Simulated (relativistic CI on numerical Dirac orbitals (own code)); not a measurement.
**Energy levels of Th²¹⁺**

Computed by Dirac-Coulomb-Breit CI, KLI orbitals optimised for each configuration, model QED, unscaled Slater integrals (own radial code, finite nucleus).

Configuration list (outside the closed core [Kr] 4d10): 4f14.5s2.5p6.5d, 4f14.5s2.5p6.5f, 4f14.5s2.5p5.5d2, 4f14.5s2.5p6.6s, 4f14.5s.5p6.5d2, 4f14.5s2.5p6.5g, 4f14.5s2.5p5.5d.5f, 4f14.5s2.5p6.6p, 4f14.5s.5p6.5d.5f, 4f14.5s2.5p5.5d.5g, 4f14.5s2.5p6.6d, 4f14.5s2.5p5.5d.6s, 4f14.5s2.5p6.7s, 4f14.5s2.5p6.6f, 4f14.5s.5p6.5d.5g, 4f14.5s2.5p5.5d.6p, 4f14.5s2.5p6.7p, 4f13.5s2.5p6.5d2, 4f14.5s2.5p6.7d, 4f14.5s2.5p5.5d.6d, 4f14.5p6.5d3, 4f14.5p5.5d4, 4f14.5p5.5d3.5f, 4f14.5p6.5d.5f2, 4f14.5p6.5f3, 4f14.5p5.5d2.5f2, 4f14.5p6.5f2.6s, 4f14.5p6.5f2.5g, 4f14.5p5.5d.5f3. Double excitations out of closed p, d and f shells are left out; levels of such configurations are missing from the list, as are those of other unlisted configurations, and high levels can miss mixing partners. These lack a partner that the ground configuration has and come out too high: 4f14.5s2.5p5.5d.5g, 4f14.5s2.5p5.5d.6s, 4f14.5s2.5p5.5d.6p, 4f13.5s2.5p6.5d2, 4f14.5s2.5p5.5d.6d.

The lowest level is 4f14.5s2.5p6.5d 2D_3/2, with 100 % of that term; Hund's rules for 4f14.5s2.5p6.5d give 2D with J = 3/2, in agreement.

| No. | Configuration | Term | J | E (cm⁻¹) | % | Next component (%) | Landé g |
| --- | --- | --- | --- | --- | --- | --- | --- |
| 1 | 4f14.5s2.5p6.5d | 2D | 3/2 | 0 | 100 |  | 0.798 |
| 2 | 4f14.5s2.5p6.5d | 2D | 5/2 | 74529 | 100 |  | 1.199 |
| 3 | 4f14.5s2.5p5.5d2 | 4D° | 3/2 | 733159 | 48 | 22 4F° | 1.007 |
| 4 | 4f14.5s2.5p5.5d2 | 4D° | 1/2 | 733162 | 88 | 11 2P° | 0.102 |
| 5 | 4f14.5s2.5p5.5d2 | 4F° | 5/2 | 748717 | 38 | 21 2D° | 1.033 |
| 6 | 4f14.5s2.5p5.5d2 | 4G° | 7/2 | 758126 | 34 | 30 2G° | 1.027 |
| 7 | 4f14.5s2.5p5.5d2 | 4P° | 3/2 | 789063 | 31 | 23 2P° | 1.373 |
| 8 | 4f14.5s2.5p5.5d2 | 4D° | 5/2 | 796080 | 46 | 26 4P° | 1.309 |
| 9 | 4f14.5s2.5p5.5d2 | 4G° | 9/2 | 810533 | 71 | 15 2G° | 1.182 |
| 10 | 4f14.5s2.5p5.5d2 | 4D° | 7/2 | 811203 | 46 | 34 4F° | 1.290 |
| 11 | 4f14.5s2.5p5.5d2 | 4D° | 3/2 | 821791 | 38 | 38 2D° | 1.075 |
| 12 | 4f14.5s2.5p5.5d2 | 4P° | 5/2 | 823325 | 39 | 36 2F° | 1.212 |
| 13 | 4f14.5s2.5p5.5d2 | 2H° | 11/2 | 828033 | 52 | 47 4G° | 1.176 |
| 14 | 4f14.5s2.5p5.5d2 | 2G° | 7/2 | 834922 | 45 | 31 2F° | 1.062 |
| 15 | 4f14.5s2.5p5.5d2 | 4P° | 1/2 | 843505 | 34 | 28 2S° | 1.643 |
| 16 | 4f14.5s2.5p5.5d2 | 2F° | 7/2 | 853724 | 37 | 31 4D° | 1.172 |
| 17 | 4f14.5s2.5p5.5d2 | 2D° | 5/2 | 856984 | 41 | 40 4D° | 1.213 |
| 18 | 4f14.5s2.5p5.5d2 | 2D° | 3/2 | 862731 | 32 | 29 4S° | 1.369 |
| 19 | 4f14.5s2.5p5.5d2 | 2G° | 9/2 | 865859 | 54 | 28 4F° | 1.143 |
| 20 | 4f14.5s2.5p5.5d2 | 4G° | 11/2 | 887996 | 52 | 47 2H° | 1.185 |
| 21 | 4f14.5s2.5p5.5d2 | 2F° | 5/2 | 892780 | 58 | 26 4f14.5s2.5p6.5f 2F° | 0.876 |
| 22 | 4f14.5s2.5p5.5d2 | 2D° | 5/2 | 898151 | 53 | 18 2F° | 1.212 |
| 23 | 4f14.5s2.5p5.5d2 | 2F° | 7/2 | 902353 | 45 | 35 4D° | 1.222 |
| 24 | 4f14.5s2.5p5.5d2 | 2G° | 9/2 | 911194 | 51 | 34 4F° | 1.155 |
| 25 | 4f14.5s2.5p5.5d2 | 2D° | 3/2 | 919364 | 37 | 32 4F° | 0.853 |
| 26 | 4f14.5s2.5p5.5d2 | 2P° | 1/2 | 922568 | 63 | 19 2S° | 1.165 |
| 27 | 4f14.5s2.5p6.6s | 2S | 1/2 | 948945 | 99 | 1 4f14.5s2.5p5.5d.6p 2S | 2.001 |
| 28 | 4f14.5s2.5p5.5d2 | 2F° | 7/2 | 956142 | 39 | 25 4D° | 1.162 |
| 29 | 4f14.5s2.5p5.5d2 | 2P° | 1/2 | 961490 | 60 | 25 4D° | 0.690 |
| 30 | 4f14.5s2.5p5.5d2 | 2P° | 3/2 | 971744 | 63 | 22 2D° | 1.266 |
| 31 | 4f14.5s2.5p5.5d2 | 2P° | 3/2 | 1016385 | 43 | 19 4S° | 1.360 |
| 32 | 4f14.5s2.5p5.5d2 | 2D° | 5/2 | 1022372 | 44 | 20 4D° | 1.164 |
| 33 | 4f14.5s2.5p6.5f | 2F° | 7/2 | 1056543 | 70 | 17 4f14.5s2.5p5.5d2 2G° | 1.115 |
| 34 | 4f14.5s2.5p6.5f | 2F° | 5/2 | 1057519 | 65 | 18 4f14.5s2.5p5.5d2 2F° | 0.843 |
| 35 | 4f14.5s2.5p6.6p | 2P° | 1/2 | 1169434 | 98 | 1 4f14.5s2.5p5.5d.6s 2P° | 0.664 |
| 36 | 4f14.5s2.5p5.5d2 | 2F° | 5/2 | 1212052 | 44 | 41 4G° | 0.760 |
| 37 | 4f14.5s2.5p5.5d2 | 4G° | 7/2 | 1254727 | 46 | 24 2G° | 1.021 |
| 38 | 4f14.5s2.5p5.5d2 | 2D° | 5/2 | 1261269 | 30 | 19 2F° | 1.070 |
| 39 | 4f14.5s2.5p5.5d2 | 4D° | 3/2 | 1267206 | 39 | 30 2D° | 1.086 |
| 40 | 4f14.5s2.5p5.5d2 | 4P° | 1/2 | 1271450 | 41 | 32 4D° | 1.625 |
| 41 | 4f14.5s2.5p5.5d2 | 2H° | 9/2 | 1279026 | 44 | 36 2G° | 1.045 |
| 42 | 4f14.5s2.5p5.5d2 | 2P° | 1/2 | 1285281 | 55 | 27 4D° | 0.760 |
| 43 | 4f14.5s2.5p5.5d2 | 2D° | 3/2 | 1316369 | 65 | 14 4F° | 0.858 |
| 44 | 4f14.5s2.5p5.5d2 | 4D° | 7/2 | 1332235 | 45 | 31 2F° | 1.275 |
| 45 | 4f14.5s2.5p6.6p | 2P° | 3/2 | 1337904 | 97 | 1 4f14.5s2.5p5.5d2 2D° | 1.328 |
| 46 | 4f14.5s2.5p5.5d2 | 2P° | 3/2 | 1351955 | 33 | 31 2D° | 1.261 |
| 47 | 4f14.5s2.5p5.5d2 | 2G° | 9/2 | 1351977 | 43 | 25 2H° | 1.103 |
| 48 | 4f14.5s2.5p5.5d2 | 2F° | 5/2 | 1361721 | 47 | 33 2D° | 1.041 |
| 49 | 4f14.5s2.5p5.5d2 | 2D° | 5/2 | 1363561 | 56 | 24 4D° | 1.220 |
| 50 | 4f14.5s2.5p5.5d2 | 2F° | 7/2 | 1372771 | 63 | 28 2G° | 1.067 |
| 51 | 4f14.5s2.5p5.5d2 | 2P° | 3/2 | 1373776 | 58 | 17 4S° | 1.414 |
| 52 | 4f14.5s2.5p5.5d2 | 2P° | 1/2 | 1403020 | 83 | 11 4D° | 0.667 |
| 53 | 4f14.5s.5p6.5d2 | 4F | 3/2 | 1659620 | 51 | 32 4f14.5s2.5p5.5d.5f 4F | 0.476 |
| 54 | 4f14.5s2.5p5.5d.6s | 4P° | 1/2 | 1679202 | 87 | 11 2P° | 2.392 |
| 55 | 4f14.5s.5p6.5d2 | 4F | 5/2 | 1682164 | 40 | 26 4f14.5s2.5p5.5d.5f 4F | 1.050 |
| 56 | 4f14.5s2.5p6.6d | 2D | 3/2 | 1689289 | 98 | 1 4f14.5s2.5p5.5d.6p 2D | 0.796 |
| 57 | 4f14.5s2.5p5.5d.5f | 4G | 5/2 | 1697823 | 90 | 6 2F | 0.603 |
| 58 | 4f14.5s2.5p5.5d.6s | 4P° | 3/2 | 1698751 | 68 | 21 4D° | 1.542 |
| 59 | 4f14.5s.5p6.5d2 | 4P | 1/2 | 1702556 | 43 | 33 4f14.5s2.5p5.5d.5f 4P | 2.414 |
| 60 | 4f14.5s2.5p5.5d.6s | 2P° | 1/2 | 1708179 | 70 | 24 4D° | 0.604 |
| 61 | 4f14.5s2.5p5.5d.6s | 4F° | 7/2 | 1715832 | 49 | 41 2F° | 1.215 |
| 62 | 4f14.5s2.5p5.5d.6s | 4F° | 5/2 | 1716336 | 37 | 31 4D° | 1.152 |
| 63 | 4f14.5s2.5p5.5d.5f | 4G | 7/2 | 1720464 | 60 | 18 4H | 0.936 |
| 64 | 4f14.5s2.5p6.6d | 2D | 5/2 | 1722294 | 97 | 1 4f14.5s2.5p5.5d.6p 2D | 1.198 |
| 65 | 4f14.5s2.5p5.5d.6s | 2F° | 5/2 | 1726281 | 50 | 21 2D° | 1.081 |
| 66 | 4f14.5s2.5p5.5d.6s | 2D° | 3/2 | 1727075 | 47 | 20 4F° | 0.872 |
| 67 | 4f14.5s.5p6.5d2 | 4F | 7/2 | 1731133 | 43 | 30 4f14.5s2.5p5.5d.5f 4F | 1.181 |
| 68 | 4f14.5s2.5p5.5d.5f | 2I | 11/2 | 1735803 | 41 | 38 4I | 0.977 |
| 69 | 4f14.5s.5p6.5d2 | 4P | 3/2 | 1740371 | 33 | 26 4f14.5s2.5p5.5d.5f 4P | 1.393 |
| 70 | 4f14.5s.5p6.5d2 | 4P | 5/2 | 1741736 | 21 | 18 4f14.5s2.5p5.5d.5f 4P | 1.291 |

Energies count from the lowest computed level; ° marks odd parity.

The mean weight of the leading LS term, summed over parents, in these 70 levels is 55 %, and that of the leading jj configuration (from the same eigenvectors) 87 %, so jj coupling describes them better and the LS labels are nominal.

At this charge energies of transitions that change n are usually good to better than 1 %, and those within a shell (Δn = 0) to a few per cent.

LS names give the leading component of a level, which can be under half, so a name can repeat, a term be missing and a line seem to break the LS rules.

Time and hardware: the calculation behind this needed 13 s on one thread of Intel Xeon 6975P-C (Granite Rapids). The host was shared, so the time is rough.
